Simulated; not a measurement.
Results of a calculation; reference values are marked as such.
Ga10+, 21 electrons, occupied as [Ne] 3s2 3p(1/2: 1, 3/2: 4) 3d(3/2: 4, 5/2: 0) (not the ground configuration). Level of theory: Dirac Kohn-Sham, relativistic LDA (MacDonald-Vosko exchange, VWN5 correlation), spin-unpolarised, spherical densities, finite nucleus; Fermi nuclear charge, rms radius 3.9973 fm (a radial shooting solver on a logarithmic mesh with Libxc functionals).

Spin-orbit splittings of the eigenvalues, e(l+1/2) - e(l-1/2), with zeta = 2 splitting/(2l+1) and mean radii in bohr:

| shell | occ. | splitting (eV) | zeta (eV) | <r> j=l-1/2 | <r> j=l+1/2 |
|---|---|---|---|---|---|
| 2p | 6 | 27.54 | 18.36 | 0.1882 | 0.1917 |
| 3p | 5 | 4.557 | 3.038 | 0.6036 | 0.6108 |
| 3d | 4 | 0.7759 | 0.3104 | 0.5873 | 0.5894 |

Cost: the run behind this took 0.05 s (wall time) on one thread (processor not recorded).
